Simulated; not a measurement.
A set of 12 reactions (substitution), with CCSD(T)/CBS values in kJ/mol:

| reaction | ΔE |
| --- | --- |
| `[SiH3]/N=[CH]\[SnH3]` + H₂S → `[SiH3]/N=C\S` + `[SnH4]` | -8.7 |
| `[CH3][Al]([I])[CH2]O` + `O[SiH3]` → `OCO[SiH3]` + `[CH3][AlH][I]` | 34.3 |
| `COC(C)OC` + `N[SiH](O)Cl` → `CO[SiH](N)Cl` + `COCOC` | 69.1 |
| `C[O][In]([SH])[O]C(C)C` + `[CH3][Al]([OH])[F]` → `CC(C)[O][Al]([CH3])[F]` + `C[O][In]([OH])[SH]` | 9.2 |
| `C[S][SnH]([CH3])[F]` + `O[SiH2]N[SiH3]` → `CN([SiH3])[SiH2]O` + `[CH3][SnH]([F])[SH]` | 28.1 |
| `O=C=NCO` + `PS` → `OCSP` + `N=C=O` | -11.0 |
| `C[CH](C)[Mg][NH2]` + CH₃NH₂ → `CNC(C)C` + `[NH2][MgH]` | 10.6 |
| `CC(F)CF` + CH₃SH → `CSCF` + `CCF` | 12.8 |
| `CC(F)[SiH2]N` + `OC(F)F` → `CC(F)OC(F)F` + `N[SiH3]` | 25.6 |
| `CCC(C(C)=O)C(C)=O` + H–F → `CC(=O)F` + `CCCC(C)=O` | -9.5 |
| `N#C[O][GaH2]` + `BCO` → `BCOC#N` + `[OH][GaH2]` | 14.3 |
| `[CH3][Al]1[CH2][SiH]1F` + `N[SiH](O)S` → `CS[SiH](N)O` + `F[SiH]1[CH2][AlH]1` | 62.7 |

Program: an electronic-structure code. Geometries: PBE0-D4/def2-TZVP. ΔE: electronic, gas phase. CCSD(T)/CBS adds triple-zeta CCSD(T) − MP2 to the extrapolated MP2 energy (def2 sets, frozen cores). This one scheme is used for every species. Double bonds are as drawn, so ΔE can hold a change between cis and trans. DFT in def2-TZVPP. B3LYP here is the variant with VWN-RPA as its local correlation; programs differ in this. def2 core potentials past Kr. For Ga, I, In, Mg, Sn outer-core shells are correlated without core-valence functions, which leaves a few kJ/mol of doubt a bond. Scalar relativity is left out up to krypton. One conformer a species, not always the lowest. Close contacts that the SMILES don't draw, and that count in the energies: O···B 1.68 Å in `BCO`.

**Question.** Give the mean, mean absolute and largest difference (level minus CCSD(T)/CBS, kJ/mol) for: r2SCAN-D4, PBE0-D4, B3LYP-D4, B2PLYP, r2SCAN, B3LYP, HF/def2-TZVPP, MP2/def2-TZVPP, SCS-MP2/def2-TZVPP, CCSD/def2-TZVPP, HF/def2-QZVPP, MP2/def2-QZVPP, MP2/CBS(def2), CCSD/CBS(def2). (Best estimate.)

**Answer.** Computed: 
```json
{"level": "r2SCAN-D4", "mean": "-4.6", "mean absolute": "6.3", "largest": "-19.4"}
{"level": "PBE0-D4", "mean": "-3.6", "mean absolute": "5.3", "largest": "-15.8"}
{"level": "B3LYP-D4", "mean": "-5.3", "mean absolute": "5.7", "largest": "-16.0"}
{"level": "B2PLYP", "mean": "-4.4", "mean absolute": "5.8", "largest": "-21.5"}
{"level": "r2SCAN", "mean": "-4.9", "mean absolute": "6.7", "largest": "-23.0"}
{"level": "B3LYP", "mean": "-6.3", "mean absolute": "8.4", "largest": "-34.1"}
{"level": "HF/def2-TZVPP", "mean": "-11.4", "mean absolute": "15.7", "largest": "-40.1"}
{"level": "MP2/def2-TZVPP", "mean": "0.6", "mean absolute": "2.5", "largest": "6.9"}
{"level": "SCS-MP2/def2-TZVPP", "mean": "-2.1", "mean absolute": "3.8", "largest": "6.8"}
{"level": "CCSD/def2-TZVPP", "mean": "-2.2", "mean absolute": "4.8", "largest": "-8.7"}
{"level": "HF/def2-QZVPP", "mean": "-11.6", "mean absolute": "15.8", "largest": "-40.1"}
{"level": "MP2/def2-QZVPP", "mean": "1.4", "mean absolute": "2.7", "largest": "5.6"}
{"level": "MP2/CBS(def2)", "mean": "2.1", "mean absolute": "3.7", "largest": "7.3"}
{"level": "CCSD/CBS(def2)", "mean": "-0.6", "mean absolute": "1.8", "largest": "-4.5"}
```

The largest T1 diagnostic in the set is 0.018, for `N=C=O` (customary mark 0.02).

CCSD(T)/CBS is a level of theory with its own doubt, and the functionals carry their triple-zeta basis error, so these figures describe this set and don't rank the functionals.

Wall times of runs on species here (2 to 21 atoms): PBE0-D4/def2-TZVPP single point (48 runs), 0.15 to 31 s each on 2 to 5 threads, plus one NVIDIA H100 GPU for 8 of the runs; B3LYP-D4/def2-TZVPP single point (48 runs), 0.25 to 16 s each on 2 to 5 threads, plus one NVIDIA H100 GPU for 8 of the runs; CCSD(T)/def2-QZVPP single point (9 runs), 0.75 to 55 s each on 2 to 4 threads, plus one NVIDIA H100 GPU for 2 of the runs; MP2/def2-QZVPP single point (39 runs), 4.2 to 42 s each on 2 to 5 threads, plus one NVIDIA H100 GPU for 9 of the runs; CCSD(T)/def2-TZVPP single point (48 runs), 0.25 s to 9.6 min each on 2 to 5 threads, plus one NVIDIA H100 GPU for 9 of the runs; PBE0-D4/def2-TZVP vibrational analysis (35 runs), 1.2 s to 5.2 min each on 2 to 4 threads, plus one NVIDIA H100 GPU for 2 of the runs. They ran on various AMD EPYC, Arm Neoverse and Intel Xeon processors (where recorded). Some hosts and some GPUs were shared, so the times are rough. The program was a development build.
